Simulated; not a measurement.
Loss of H2: CH6O2Sn → CH4O2Sn + H2

Species: CH6O2Sn `C[O][SnH2][OH]`, singlet; CH4O2Sn `C[O][Sn][OH]`, singlet; H2 (hydrogen), singlet. 

Shapes, held fixed at every level: PBE0-D4/def2-TZVP. Flexible molecules stand in one conformer, not always the lowest. Programs: an electronic-structure code. Electronic energies: no zero-point or thermal term.

Problem. Estimate ΔE of this reaction.

Solution. The highest level, CCSD(T)/def2-TZVPP, gives ΔE = -29.9 kJ/mol; the levels span -59.2 to -24.6. The column of differences is taken from that level and isn't an error. No measured value is set beside it here. For atoms past krypton def2 sets carry core potentials with scalar relativity. Correlated rows may include outer-core shells of Sn, which these sets cover unevenly. Core time is wall time times threads, on shared x86 and Arm servers, and rough.

```csv
level,kind,ΔE (kJ/mol),less CCSD(T)/def2-TZVPP,core time (sum over the molecules)
PBE-D4/def2-TZVPP,GGA,-56.0,-26.1,11 s
r2SCAN-D4/def2-TZVPP,meta-GGA,-40.8,-10.9,20 s
B3LYP-D4/def2-TZVPP,global hybrid,-59.2,-29.3,20 s
wB97M-V/def2-TZVPP,range-separated hybrid,-35.9,-6.0,45 s
wB97X-V/def2-TZVPP,range-separated hybrid,-24.6,+5.3,31 s
MP2/def2-TZVPP,perturbation theory,-43.5,-13.6,–
CCSD(T)/def2-TZVPP,coupled cluster or CI,-29.9,0.0,29 s
```

Run times: 20 timed runs behind this (inputs of 2 to 10 atoms) took 0.1 s to 2 min of wall time each (median 4.2 s), on 2 threads of AMD EPYC 7R13 (where recorded), plus one NVIDIA H100 GPU for 2 of the runs. Some hosts and some GPUs were shared with other jobs. The program was a development build.
